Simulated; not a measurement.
Species: neutral livermorium. Configuration: [Rn] 5f14 6d10 7s2 7p4 (a chosen configuration; the ground configuration is not known). All-electron calculation, scalar-relativistic Kohn-Sham, MS2 meta-GGA, spin-polarised, spherical densities, finite nucleus; open shells are filled with parallel spins first (spin-orbit coupling, left out, can overturn this in heavy ions); meta-GGA in the generalised Kohn-Sham scheme; Fermi nuclear charge, rms radius 6.12 fm (estimated from 0.836 A^(1/3) + 0.57 fm). Program: a radial shooting solver on a logarithmic mesh with Libxc functionals.

Local quantities along the radius. ELF = 1/(1 + alpha^2) is the electron localisation function; alpha = (tau - tau_W)/tau_unif compares the Pauli kinetic energy density with that of the uniform gas (summed over spins); 4 pi r^2 rho is in e/bohr. tau is taken from the large components.

r (bohr),ELF,alpha,4 pi r^2 rho
0.0005966,1.000,0.01107,52.73
0.0008216,1.000,0.01447,71.68
0.001131,1.000,0.01972,94.90
0.001558,0.999,0.02834,121.6
0.002146,0.998,0.04364,149.3
0.002955,0.995,0.07342,173.5
0.00407,0.981,0.1379,187.5
0.00556,0.924,0.2863,186.0
0.007656,0.704,0.6485,170.1
0.01054,0.390,1.251,154.7
0.01452,0.364,1.323,164.7
0.02,0.614,0.7935,208.6
0.02754,0.759,0.5637,245.7
0.03792,0.605,0.8088,225.4
0.05222,0.347,1.372,194.0
0.07192,0.578,0.8546,230.5
0.09904,0.664,0.7121,234.7
0.1364,0.349,1.367,172.7
0.1878,0.609,0.8008,191.6
0.2587,0.620,0.7836,150.8
0.3562,0.304,1.513,82.28
0.4906,0.647,0.7378,83.63
0.6756,0.491,1.018,53.02
0.9229,0.480,1.041,30.24
1.271,0.561,0.8854,17.64
1.75,0.464,1.075,8.254
2.41,0.479,1.044,3.616
3.319,0.555,0.8962,1.492
4.571,0.390,1.249,0.4211
6.295,0.081,3.371,0.06053
8.669,0.003,18.76,0.003467

On this mesh the ELF has minima near r = 0.012, 0.052, 0.14, 0.36, 0.79, 2.1 bohr, which separate the shells, and maxima near 0.028 (0.76), 0.084 (0.69), 0.22 (0.70), 0.49 (0.65), 1.3 (0.56), 3.3 (0.55).

Timing: the run behind this needed 0.35 s on one thread (processor not recorded).
